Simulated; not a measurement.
Input (B3LYP-D3(BJ)/def2-TZVP):

Input:
```yaml
crystal:
  periodic: [false, false, false]
  atoms:
    - {symbol: C, position_ang: [2.21559023, -0.38130614, 0.30800881]}
    - {symbol: C, position_ang: [1.30363292, -0.04768536, -0.57743288]}
    - {symbol: C, position_ang: [0.25392183, 0.85397913, -0.66725526]}
    - {symbol: C, position_ang: [-1.07496659, 0.66548866, -0.40655517]}
    - {symbol: C, position_ang: [-1.60284559, -0.53722359, 0.31341329]}
    - {symbol: H, position_ang: [2.96730044, -1.15034888, 0.09814346]}
    - {symbol: H, position_ang: [2.33947566, 0.05135483, 1.32643882]}
    - {symbol: H, position_ang: [0.49748367, 1.76268837, -1.23529730]}
    - {symbol: H, position_ang: [-1.81903144, 1.36793058, -0.77900587]}
    - {symbol: H, position_ang: [-2.19481377, -0.26895974, 1.20335221]}
    - {symbol: H, position_ang: [-2.25675323, -1.16318437, -0.31766108]}
    - {symbol: H, position_ang: [-0.76527838, -1.15275178, 0.63813812]}
basis:
  gaussian:
    orbitals: def2-TZVP
hamiltonian:
  xc: b3lyp
  dispersion: d3bj
total_charge: -1
relax: {f_tol: 0.002, max_steps: 150}
```

Output:

```
Functional definition: B3LYP
integrals: 0.10 GiB planned
1208 factors; their error is unknown
mean field: 0.99 GiB planned
mean field evaluation 1: about -5291.0564 eV, gradient 5.6e1 eV
mean field evaluation 2: about -5284.4908 eV, gradient 7.3e1 eV
mean field evaluation 4: about -5298.9697 eV, gradient 6.4e0 eV
mean field evaluation 8: about -5299.0662 eV, gradient 1.7e-1 eV
mean field evaluation 16: about -5299.0491 eV, gradient 7.2e-3 eV
mean field -5299.04914438 eV, -194.7364642315 hartree, gradient 1.1e-5 eV, S^2 0.000000; 0 other end points of the search recorded, 0 dependent functions left out
the calculation of the forces begins
reference -5299.04943013 eV, -194.7364747327 hartree; 19, 19 occupied and 178, 178 virtual orbitals, 1208 factors
relax step   1: F+E_penalty+E_count = -5299.44023262 eV  Δ(F+E_penalty+E_count) = +0.000e0 eV  max|allowed force component| = 6.438e-1 eV/Å  Δτ_max = 0.0000 Å  (32 SCF iters, accepted)
these checks for a lower state are left out or cut short: starts, cluster_reference, orbital_swaps, neighbouring_geometries, increment
integrals: 0.10 GiB planned
1208 factors; their error is unknown
mean field: 0.99 GiB planned
mean field -5299.08379215 eV, -194.7377375137 hartree, gradient 2.0e-5 eV, S^2 0.000000; 0 other end points of the search recorded, 0 dependent functions left out
the calculation of the forces begins
reference -5299.08407704 eV, -194.7377479829 hartree; 19, 19 occupied and 178, 178 virtual orbitals, 1208 factors
relax step   2: F+E_penalty+E_count = -5299.47351971 eV  Δ(F+E_penalty+E_count) = -3.329e-2 eV  max|allowed force component| = 6.270e-1 eV/Å  Δτ_max = 0.1130 Å  (34 SCF iters, accepted)
these checks for a lower state are left out or cut short: starts, cluster_reference, orbital_swaps, neighbouring_geometries, increment
integrals: 0.10 GiB planned
1208 factors; their error is unknown
mean field: 0.99 GiB planned
mean field evaluation 32: about -5299.1036 eV, gradient 3.5e-4 eV
mean field -5299.10356973 eV, -194.7384643261 hartree, gradient 1.7e-5 eV, S^2 0.000000; 0 other end points of the search recorded, 0 dependent functions left out
the calculation of the forces begins
reference -5299.10385505 eV, -194.7384748117 hartree; 19, 19 occupied and 178, 178 virtual orbitals, 1208 factors
relax step   3: F+E_penalty+E_count = -5299.49309613 eV  Δ(F+E_penalty+E_count) = -1.958e-2 eV  max|allowed force component| = 3.278e-1 eV/Å  Δτ_max = 0.0372 Å  (33 SCF iters, accepted)
these checks for a lower state are left out or cut short: starts, cluster_reference, orbital_swaps, neighbouring_geometries, increment
integrals: 0.10 GiB planned
1208 factors; their error is unknown
mean field: 0.99 GiB planned
mean field -5299.11378499 eV, -194.7388397301 hartree, gradient 1.8e-5 eV, S^2 0.000000; 0 other end points of the search recorded, 0 dependent functions left out
the calculation of the forces begins
reference -5299.11406994 eV, -194.7388502016 hartree; 19, 19 occupied and 178, 178 virtual orbitals, 1208 factors
relax step   4: F+E_penalty+E_count = -5299.50377790 eV  Δ(F+E_penalty+E_count) = -1.068e-2 eV  max|allowed force component| = 2.105e-1 eV/Å  Δτ_max = 0.0316 Å  (33 SCF iters, accepted)
these checks for a lower state are left out or cut short: starts, cluster_reference, orbital_swaps, neighbouring_geometries, increment
integrals: 0.10 GiB planned
1208 factors; their error is unknown
mean field: 0.99 GiB planned
mean field -5299.12186548 eV, -194.7391366825 hartree, gradient 2.1e-5 eV, S^2 0.000000; 0 other end points of the search recorded, 0 dependent functions left out
the calculation of the forces begins
reference -5299.12214979 eV, -194.7391471309 hartree; 19, 19 occupied and 178, 178 virtual orbitals, 1208 factors
relax step   5: F+E_penalty+E_count = -5299.51365159 eV  Δ(F+E_penalty+E_count) = -9.874e-3 eV  max|allowed force component| = 1.598e-1 eV/Å  Δτ_max = 0.0776 Å  (32 SCF iters, accepted)
these checks for a lower state are left out or cut short: starts, cluster_reference, orbital_swaps, neighbouring_geometries, increment
integrals: 0.10 GiB planned
1208 factors; their error is unknown
mean field: 0.99 GiB planned
[...]
reference -5299.13309984 eV, -194.7395495378 hartree; 19, 19 occupied and 178, 178 virtual orbitals, 1208 factors
relax step  40: F+E_penalty+E_count = -5299.52602456 eV  Δ(F+E_penalty+E_count) = -6.392e-4 eV  max|allowed force component| = 3.237e-2 eV/Å  Δτ_max = 0.0266 Å  (34 SCF iters, accepted)
these checks for a lower state are left out or cut short: starts, cluster_reference, orbital_swaps, neighbouring_geometries, increment
integrals: 0.10 GiB planned
1208 factors; their error is unknown
mean field: 0.99 GiB planned
mean field -5299.13146632 eV, -194.7394895068 hartree, gradient 2.0e-5 eV, S^2 0.000000; 0 other end points of the search recorded, 0 dependent functions left out
the calculation of the forces begins
reference -5299.13175069 eV, -194.7394999572 hartree; 19, 19 occupied and 178, 178 virtual orbitals, 1208 factors
relax step  41: F+E_penalty+E_count = -5299.52469734 eV  Δ(F+E_penalty+E_count) = +1.327e-3 eV  max|allowed force component| = 6.439e-2 eV/Å  Δτ_max = 0.0309 Å  (33 SCF iters, rejected (line search))
these checks for a lower state are left out or cut short: starts, cluster_reference, orbital_swaps, neighbouring_geometries, increment
integrals: 0.10 GiB planned
1208 factors; their error is unknown
mean field: 0.99 GiB planned
mean field -5299.13289745 eV, -194.7395421002 hartree, gradient 2.0e-5 eV, S^2 0.000000; 0 other end points of the search recorded, 0 dependent functions left out
the calculation of the forces begins
reference -5299.13318193 eV, -194.7395525544 hartree; 19, 19 occupied and 178, 178 virtual orbitals, 1208 factors
relax step  42: F+E_penalty+E_count = -5299.52617967 eV  Δ(F+E_penalty+E_count) = -1.551e-4 eV  max|allowed force component| = 1.797e-2 eV/Å  Δτ_max = 0.0117 Å  (34 SCF iters, accepted)
these checks for a lower state are left out or cut short: starts, cluster_reference, orbital_swaps, neighbouring_geometries, increment
integrals: 0.10 GiB planned
1208 factors; their error is unknown
mean field: 0.99 GiB planned
mean field -5299.13312286 eV, -194.7395503836 hartree, gradient 2.0e-5 eV, S^2 0.000000; 0 other end points of the search recorded, 0 dependent functions left out
the calculation of the forces begins
reference -5299.13340719 eV, -194.7395608327 hartree; 19, 19 occupied and 178, 178 virtual orbitals, 1208 factors
relax step  43: F+E_penalty+E_count = -5299.52634279 eV  Δ(F+E_penalty+E_count) = -1.631e-4 eV  max|allowed force component| = 1.628e-2 eV/Å  Δτ_max = 0.0202 Å  (33 SCF iters, accepted)
these checks for a lower state are left out or cut short: starts, cluster_reference, orbital_swaps, neighbouring_geometries, increment
integrals: 0.10 GiB planned
1208 factors; their error is unknown
mean field: 0.99 GiB planned
mean field evaluation 320: about -5299.1332 eV, gradient 7.5e-3 eV
mean field -5299.13323181 eV, -194.7395543875 hartree, gradient 2.0e-5 eV, S^2 0.000000; 0 other end points of the search recorded, 0 dependent functions left out
the calculation of the forces begins
reference -5299.13351591 eV, -194.7395648281 hartree; 19, 19 occupied and 178, 178 virtual orbitals, 1208 factors
relax step  44: F+E_penalty+E_count = -5299.52644859 eV  Δ(F+E_penalty+E_count) = -1.058e-4 eV  max|allowed force component| = 9.727e-3 eV/Å  Δτ_max = 0.0263 Å  (33 SCF iters, accepted)
these checks for a lower state are left out or cut short: starts, cluster_reference, orbital_swaps, neighbouring_geometries, increment
integrals: 0.10 GiB planned
1208 factors; their error is unknown
mean field: 0.99 GiB planned
mean field -5299.13331199 eV, -194.7395573341 hartree, gradient 2.0e-5 eV, S^2 0.000000; 0 other end points of the search recorded, 0 dependent functions left out
the calculation of the forces begins
reference -5299.13359598 eV, -194.7395677704 hartree; 19, 19 occupied and 178, 178 virtual orbitals, 1208 factors
relax step  45: F+E_penalty+E_count = -5299.52647783 eV  Δ(F+E_penalty+E_count) = -2.924e-5 eV  max|allowed force component| = 4.780e-3 eV/Å  Δτ_max = 0.0131 Å  (34 SCF iters, accepted)
these checks for a lower state are left out or cut short: starts, cluster_reference, orbital_swaps, neighbouring_geometries, increment
integrals: 0.10 GiB planned
1208 factors; their error is unknown
mean field: 0.99 GiB planned
mean field -5299.13333583 eV, -194.7395582103 hartree, gradient 2.0e-5 eV, S^2 0.000000; 0 other end points of the search recorded, 0 dependent functions left out
the calculation of the forces begins
reference -5299.13361975 eV, -194.7395686440 hartree; 19, 19 occupied and 178, 178 virtual orbitals, 1208 factors
relax step  46: F+E_penalty+E_count = -5299.52647710 eV  Δ(F+E_penalty+E_count) = +7.298e-7 eV  max|allowed force component| = 8.821e-3 eV/Å  Δτ_max = 0.0059 Å  (34 SCF iters, rejected (line search))
these checks for a lower state are left out or cut short: starts, cluster_reference, orbital_swaps, neighbouring_geometries, increment
integrals: 0.10 GiB planned
1208 factors; their error is unknown
mean field: 0.99 GiB planned
mean field -5299.13332575 eV, -194.7395578397 hartree, gradient 2.0e-5 eV, S^2 0.000000; 0 other end points of the search recorded, 0 dependent functions left out
the calculation of the forces begins
reference -5299.13360968 eV, -194.7395682741 hartree; 19, 19 occupied and 178, 178 virtual orbitals, 1208 factors
relax step  47: F+E_penalty+E_count = -5299.52648730 eV  Δ(F+E_penalty+E_count) = -9.465e-6 eV  max|allowed force component| = 4.174e-3 eV/Å  Δτ_max = 0.0029 Å  (35 SCF iters, accepted)
these checks for a lower state are left out or cut short: starts, cluster_reference, orbital_swaps, neighbouring_geometries, increment
integrals: 0.10 GiB planned
1208 factors; their error is unknown
mean field: 0.99 GiB planned
mean field -5299.13329375 eV, -194.7395566638 hartree, gradient 2.0e-5 eV, S^2 0.000000; 0 other end points of the search recorded, 0 dependent functions left out
the calculation of the forces begins
reference -5299.13357771 eV, -194.7395670993 hartree; 19, 19 occupied and 178, 178 virtual orbitals, 1208 factors
relax step  48: F+E_penalty+E_count = -5299.52647520 eV  Δ(F+E_penalty+E_count) = +1.209e-5 eV  max|allowed force component| = 1.201e-2 eV/Å  Δτ_max = 0.0037 Å  (35 SCF iters, rejected (line search))
these checks for a lower state are left out or cut short: starts, cluster_reference, orbital_swaps, neighbouring_geometries, increment
integrals: 0.10 GiB planned
1208 factors; their error is unknown
mean field: 0.99 GiB planned
mean field evaluation 352: about -5299.1515 eV, gradient 3.7e-4 eV
mean field -5299.13333507 eV, -194.7395581824 hartree, gradient 2.0e-5 eV, S^2 0.000000; 0 other end points of the search recorded, 0 dependent functions left out
the calculation of the forces begins
reference -5299.13361901 eV, -194.7395686169 hartree; 19, 19 occupied and 178, 178 virtual orbitals, 1208 factors
relax step  49: F+E_penalty+E_count = -5299.52648894 eV  Δ(F+E_penalty+E_count) = -1.648e-6 eV  max|allowed force component| = 4.383e-3 eV/Å  Δτ_max = 0.0018 Å  (35 SCF iters, accepted)
these checks for a lower state are left out or cut short: starts, cluster_reference, orbital_swaps, neighbouring_geometries, increment
integrals: 0.10 GiB planned
1208 factors; their error is unknown
mean field: 0.99 GiB planned
mean field -5299.13336556 eV, -194.7395593028 hartree, gradient 2.0e-5 eV, S^2 0.000000; 0 other end points of the search recorded, 0 dependent functions left out
the calculation of the forces begins
reference -5299.13364952 eV, -194.7395697380 hartree; 19, 19 occupied and 178, 178 virtual orbitals, 1208 factors
relax step  50: F+E_penalty+E_count = -5299.52647934 eV  Δ(F+E_penalty+E_count) = +9.602e-6 eV  max|allowed force component| = 1.384e-2 eV/Å  Δτ_max = 0.0025 Å  (35 SCF iters, rejected (line search))
these checks for a lower state are left out or cut short: starts, cluster_reference, orbital_swaps, neighbouring_geometries, increment
integrals: 0.10 GiB planned
1208 factors; their error is unknown
mean field: 0.99 GiB planned
mean field -5299.13333423 eV, -194.7395581512 hartree, gradient 2.0e-5 eV, S^2 0.000000; 0 other end points of the search recorded, 0 dependent functions left out
the calculation of the forces begins
reference -5299.13361817 eV, -194.7395685861 hartree; 19, 19 occupied and 178, 178 virtual orbitals, 1208 factors
relax step  51: F+E_penalty+E_count = -5299.52649168 eV  Δ(F+E_penalty+E_count) = -2.740e-6 eV  max|allowed force component| = 3.716e-4 eV/Å  Δτ_max = 0.0008 Å  (35 SCF iters, accepted)
integrals: 0.10 GiB planned
1208 factors; their error is unknown
mean field: 0.99 GiB planned
mean field evaluation 384: about -5299.1509 eV, gradient 5.2e-1 eV
mean field -5299.13333423 eV, -194.7395581512 hartree, gradient 2.0e-5 eV, S^2 0.000000; 1 other end points of the search recorded, 0 dependent functions left out
the calculation of the forces begins
reference -5299.13361817 eV, -194.7395685861 hartree; 19, 19 occupied and 178, 178 virtual orbitals, 1208 factors
Total energy: -5299.52677563 eV, -194.7540168561 hartree
Atom 0 at     2.191867    -0.285598     0.405662 Å, force     0.000014    -0.000302    -0.000190 eV/Å
Atom 1 at     1.322944    -0.179261    -0.599583 Å, force    -0.000198     0.000372    -0.000195 eV/Å
Atom 2 at     0.274097     0.758164    -0.741611 Å, force     0.000061    -0.000216     0.000106 eV/Å
Atom 3 at    -1.046738     0.642450    -0.415702 Å, force    -0.000179    -0.000041     0.000092 eV/Å
Atom 4 at    -1.606278    -0.577860     0.256484 Å, force     0.000121     0.000299    -0.000235 eV/Å
Atom 5 at     2.981936    -1.042499     0.421254 Å, force     0.000194    -0.000131     0.000046 eV/Å
Atom 6 at     2.188525     0.364105     1.299649 Å, force    -0.000190     0.000235     0.000113 eV/Å
Atom 7 at     0.547324     1.662417    -1.296058 Å, force     0.000227     0.000083     0.000107 eV/Å
Atom 8 at    -1.742387     1.415582    -0.728379 Å, force    -0.000013    -0.000019    -0.000100 eV/Å
Atom 9 at    -1.556241    -0.551288     1.355354 Å, force     0.000052     0.000099     0.000161 eV/Å
Atom 10 at    -2.659631    -0.743286    -0.005151 Å, force    -0.000015    -0.000182     0.000061 eV/Å
Atom 11 at    -1.031701    -1.462945    -0.047632 Å, force    -0.000073    -0.000195     0.000034 eV/Å
Dipole moment:    -0.582512     0.171059     0.218753 e Å
```

It need not be the lowest isomer of its formula. Whether it binds its extra electron was not tested at this geometry.
